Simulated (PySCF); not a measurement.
Partial charges of Si(GeH3)Me3

Compound: Si(GeH3)Me3, C3H12GeSi.
Z-matrix (Å and degrees, PBE0-D3(BJ)/def2-SVP geometry), rows numbered from 1:
```
Si
Ge  1  2.3884
H   2  1.5444  1  111.72
H   2  1.5445  1  112.05  3  -120.28
H   2  1.5448  1  111.47  3   119.75
C   1  1.8848  2  109.20  3    57.61
H   6  1.1024  1  110.32  2   179.45
H   6  1.1011  1  111.32  2    59.68
H   6  1.1011  1  111.27  2   -60.83
C   1  1.8855  2  108.82  3   -62.32
H  10  1.1023  1  110.52  2   179.55
H  10  1.1012  1  111.18  2    59.68
H  10  1.1012  1  111.19  2   -60.61
C   1  1.8852  2  109.06  3   177.77
H  14  1.1009  1  111.18  2    59.95
H  14  1.1009  1  111.24  2   -60.33
H  14  1.1024  1  110.51  2   179.66
```

Density: PBE0/pcSseg-1 (pcSseg-2 on Ge) (PySCF); schemes: Mulliken, IAO, Hirshfeld and ESP-fitted. Isolated species at its PBE0-D3(BJ)/def2-SVP geometry, gas phase. The calculation is non-relativistic, for germanium too.

Problem. Which atoms carry the lowest charge in the Mulliken, IAO, Hirshfeld and ESP-fitted schemes?

Solution. All schemes pick atoms of one kind: Mulliken C6, C10 and C14 (-0.621); IAO C6 and C14 (-0.707); Hirshfeld C6, C10 and C14 (-0.213); ESP-fitted C14 (-0.710).

Problem. Which atoms carry the highest charge in the Mulliken, IAO, Hirshfeld and ESP-fitted schemes?

Solution. All schemes agree: Mulliken Si1 (+0.787); IAO Si1 (+0.861); Hirshfeld Si1 (+0.325); ESP-fitted Si1 (+0.860).

Problem. What partial charge does each atom carry?

Solution. In e:

```tsv
atom	environment	Mulliken	IAO	Hirshfeld	ESP-fitted
Si1	silicon bonded to 3 C and Ge	+0.787	+0.861	+0.325	+0.860
Ge2	germanium bonded to Si and 3 H	-0.155	+0.131	+0.173	-0.073
H3	hydrogen on Ge2	-0.016	-0.076	-0.078	-0.035
H4	hydrogen on Ge2	-0.016	-0.076	-0.078	-0.035
H5	hydrogen on Ge2	-0.017	-0.076	-0.078	-0.035
C6	carbon bonded to Si and 3 H	-0.621	-0.707	-0.213	-0.693
H7	hydrogen on C6	+0.139	+0.148	+0.041	+0.165
H8	hydrogen on C6	+0.144	+0.152	+0.042	+0.152
H9	hydrogen on C6	+0.144	+0.152	+0.042	+0.151
C10	carbon bonded to Si and 3 H	-0.621	-0.706	-0.213	-0.706
H11	hydrogen on C10	+0.139	+0.148	+0.041	+0.169
H12	hydrogen on C10	+0.144	+0.152	+0.042	+0.155
H13	hydrogen on C10	+0.144	+0.152	+0.042	+0.155
C14	carbon bonded to Si and 3 H	-0.621	-0.707	-0.213	-0.710
H15	hydrogen on C14	+0.144	+0.152	+0.042	+0.156
H16	hydrogen on C14	+0.144	+0.152	+0.042	+0.155
H17	hydrogen on C14	+0.139	+0.148	+0.041	+0.170
```

Mean size of the charges over all atoms: IAO 0.276 e, ESP-fitted 0.269 e, Mulliken 0.243 e, Hirshfeld 0.103 e. Each set sums to the total charge, 0, to within 0.001 e. The ESP scheme fits charges at the nuclei, held to the total charge, to the electrostatic potential on points at 1.4 to 2.0 times the van der Waals radii. The Mulliken scheme gives each basis function's population to the atom it is centred on and halves the overlap population of two atoms between them.

Problem. How many electrons does the Hirshfeld scheme count on Si1?

Solution. Z − q = 14 − (+0.325) = 13.675.

Problem. Sum the charges by element, for elements with more than one atom.

Solution. 
```tsv
element	atoms	Mulliken	IAO	Hirshfeld	ESP-fitted
H	12	+1.232	+1.128	+0.141	+1.322
C	3	-1.864	-2.120	-0.639	-2.109
```

The PBE0/pcSseg-1 Ge:pcSseg-2 NMR shielding run behind this (17 atoms in its input) took 1.8 min of wall time on one thread of Intel Xeon at 2.5 GHz, with a peak memory of 1.1 GiB. The host was shared, so the time is rough.
